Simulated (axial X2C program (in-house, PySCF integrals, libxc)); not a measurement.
# Basis sets for McF

Calculated with an in-house relativistic program for diatomic molecules, spin-free (one-electron X2C) or two-component (2c: spin–orbit coupling with atomic mean-field Coulomb and Gaunt terms, which also bring small scalar terms), in Dyall basis sets with cores contracted in-house; open shells are unrestricted.

```tsv
Hamiltonian	level	Dyall basis	state	Re (Å)	ωe (cm⁻¹)	De (eV)
spin-free	PBE0	Mc v2z, F v2z	M_S = 1, Λ = 0	2.168	500.6	3.47
2c	PBE0	Mc v2z, F v2z	Ω = 0	2.318	394.1	3.96
```

In the other basis sets:

| Hamiltonian | level | Dyall basis | state | Re (Å) | ωe (cm⁻¹) | De (eV) |
| --- | --- | --- | --- | --- | --- | --- |
| spin-free | PBE0 | Mc cv3z, F av3z | M_S = 1, Λ = 0 | 2.142 | 512.3 | 3.74 |
| 2c | PBE0 | Mc cv3z, F av3z | Ω = 0 | 2.301 | 392.5 | 4.13 |

How far does the basis move Re and ωe?

PBE0 spin-free, Mc v2z, F v2z to Mc cv3z, F av3z: ΔRe -0.026 Å, Δωe 11.7 cm⁻¹; PBE0 2c, Mc v2z, F v2z to Mc cv3z, F av3z: ΔRe -0.017 Å, Δωe -1.6 cm⁻¹.

Each entry is the lowest single determinant of a limited PBE0 search at one distance. De goes to single-determinant-based atoms at the same level (for ions the charge split of lowest energy) and is withheld (n/a) where an atom does not fit its ground term or J level. Main or longest-lived isotopes. One determinant is a doubtful description, or other states lie close, for McF; these need not be ground states, and all values refer to the states named. With several unpaired electrons the Ω given is that of one determinant, not necessarily of the lowest component. Some light 2c atoms are not at their ground J level, so De misses part of their lowering (0.04 eV or less). The functionals have no current term, which raises determinants with orbital currents.

Timing: 4 timed runs behind this (inputs of 2 atoms) took 5.3 to 13 s of wall time each, on one thread of Intel Xeon at 2.3 GHz. The hosts were shared with other jobs, which can slow a run.
